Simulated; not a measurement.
Series ReO3X: PBE0-D4/def2-TZVPD single points on relaxed structures, gas phase. Core potentials for Re, no spin–orbit coupling. Binding counts from free atoms in the multiplicity of their measured ground term, without zero-point energy. Singlets are spin-restricted. Names give formal oxidation states. The structures are stationary points that may keep the symmetry of their start. Remarks come from the PBE and PBE0 runs and from stability tests at other levels; not every state was tested. A HOMO above zero means that the electron is unbound at that level and held by the basis, or that self-interaction error raises the level; the energy of removing that electron tells which. HOMO above LUMO (over both spins in singlets and doublets, within one spin in higher multiplets; at PBE or PBE0), or a gap under 0.15 eV within one spin, warns that the state may not be the lowest or that an electron is smeared out.

| species | atoms | state | geometry | HOMO (eV) | LUMO (eV) | gap (eV) | vertical EA (eV) | binding per atom (eV) | point group (within 0.1 Å) | remarks |
| --- | --- | --- | --- | --- | --- | --- | --- | --- | --- | --- |
| ReO3Cl (ReClO3) | 5 | singlet | PBE-D4/def2-SVP | -10.10 | -3.68 | 6.42 | 1.65 | 4.44 | C3v | HOMO above zero (-1 doublet), gap within one spin near zero at PBE or PBE0 (-1 doublet) |
| ReO3Br (ReBrO3) | 5 | singlet | PBE0-D4/def2-SVP | -9.81 | -3.43 | 6.38 | 1.47 | 4.36 | C3v | HOMO above zero (-1 doublet), gap within one spin near zero at PBE or PBE0 (-1 doublet) |
| ReO3(CH3) (CH3O3Re) | 8 | singlet | PBE0-D4/def2-SVP | -9.71 | -2.92 | 6.79 | 0.90 | 4.37 | C3v | HOMO above zero (-1 doublet), gap within one spin near zero at PBE or PBE0 (-1 doublet) |
| ReO3(vinyl) (C2H3O3Re) | 9 | singlet | r2SCAN-D4/def2-SVP | -9.13 | -3.36 | 5.77 | 1.51 | 4.59 | – | HOMO above zero (-1 doublet) |

Q: Estimate the rows for ReO3(NH2) (ReNO3H2) (singlet, r2SCAN-D4/def2-SVP geometry).

A: 
| species | atoms | state | geometry | HOMO (eV) | LUMO (eV) | gap (eV) | vertical EA (eV) | binding per atom (eV) | point group (within 0.1 Å) | remarks |
| --- | --- | --- | --- | --- | --- | --- | --- | --- | --- | --- |
| ReO3(NH2) (ReNO3H2) | 7 | singlet | r2SCAN-D4/def2-SVP | -9.00 | -3.03 | 5.97 | 0.99 | 4.28 | – | HOMO above zero (-1 doublet) |

The gap (eV) runs from 5.77 (ReO3(vinyl)) to 6.79 (ReO3(CH3)). The vertical EA (eV) runs from 0.90 (ReO3(CH3)) to 1.65 (ReO3Cl).

Wall-clock times, where recorded: PBE0-D4/def2-TZVP single point (5 runs, 5 to 9 atoms), 1.5 to 3.3 s each; PBE0-D4/def2-TZVPD single point (10 runs, 5 to 9 atoms), 2 to 18 s each; PBE-D4/def2-SVP relaxation (5 atoms), 5 s; r2SCAN-D4/def2-SVP relaxation (2 runs, 7 to 9 atoms), 11 to 15 s each; PBE0-D4/def2-SVP relaxation (2 runs, 5 to 8 atoms), 12 to 14 s each. They ran on 4 threads of various Arm Neoverse and Intel Xeon processors. Launch command of the longest: `dft run in.yaml --threads 4 --pin off --events-out ev --progress --plain --max-ram 3916MiB`. Each time covers all that its run computed. The hosts were shared, so the times are rough. The program was a development build.
